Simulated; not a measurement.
The numbers below are computed, except where a source is named.
Species: the vanadium ion V3+. Configuration: [Ar] 3d2 (the NIST ground configuration).

Code: a radial shooting solver on a logarithmic mesh with Libxc functionals. Model: Dirac Kohn-Sham, PBE, spin-unpolarised, spherical densities, point nucleus; open shells fill j = l - 1/2 first.

Energy parts (eV):
| part | energy |
|---|---|
| total | -25773.234 |
| kinetic | 26052.391 |
| electron-nucleus | -60706.347 |
| Hartree | 10085.324 |
| exchange-correlation | -1204.602 |

Orbitals (lengths in bohr, moments of r in powers of bohr; r(max) is where P^2 peaks; r(90%) holds 90 % of the orbital's charge):
| orbital | occ. | eigenvalue (eV) | r(90%) | <r^2> | r(max) |
|---|---|---|---|---|---|
| 1s1/2 | 2 | -5398.272 | 0.119 | 0.005936 | 0.04349 |
| 2s1/2 | 2 | -637.4232 | 0.478 | 0.1122 | 0.2556 |
| 2p1/2 | 2 | -542.6533 | 0.448 | 0.09139 | 0.2066 |
| 2p3/2 | 4 | -535.5556 | 0.451 | 0.09312 | 0.2088 |
| 3s1/2 | 2 | -103.7588 | 1.40 | 1.010 | 0.8163 |
| 3p1/2 | 2 | -77.8419 | 1.51 | 1.145 | 0.8348 |
| 3p3/2 | 4 | -76.9763 | 1.52 | 1.162 | 0.8412 |
| 3d3/2 | 2 | -36.9889 | 1.96 | 1.727 | 0.8529 |
| 3d5/2 | 0 | -36.9045 | 1.96 | 1.734 | 0.8548 |

The highest occupied level is 3d3/2 at -36.989 eV. The density falls to 0.001 e/bohr^3 at r = 2.80 bohr.

The run behind this took 0.09 s on one thread (processor not recorded).
